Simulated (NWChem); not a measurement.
```json
[
 {"": "A", "SMILES": "O=C([SiH3])C", "formula": "C2H6OSi", "geometry optimised at": "PBE0/def2-SVP"},
 {"": "B", "SMILES": "C(C(Cl)=C)(F)=C", "formula": "C4H4ClF", "geometry optimised at": "PBE0/def2-SVP"},
 {"": "C", "SMILES": "[W](=[NH])([F])(=[S])[OH]", "formula": "WNH2SOF", "geometry optimised at": "PBE0/def2-SVP"},
 {"": "D", "SMILES": "[NH2][Hf]([F])([F])[F]", "formula": "HfNH2F3", "geometry optimised at": "PBE0/def2-SVP"}
]
```

Q: Rank by dipole moment, lowest first, as NWChem gives it at PW6B95/def2-SVP; def2 core potentials past Kr. Flexible species stand in one conformer each, which need not be the lowest.

A: B (0.17 D), A (2.35 D), D (2.60 D), C (3.65 D)
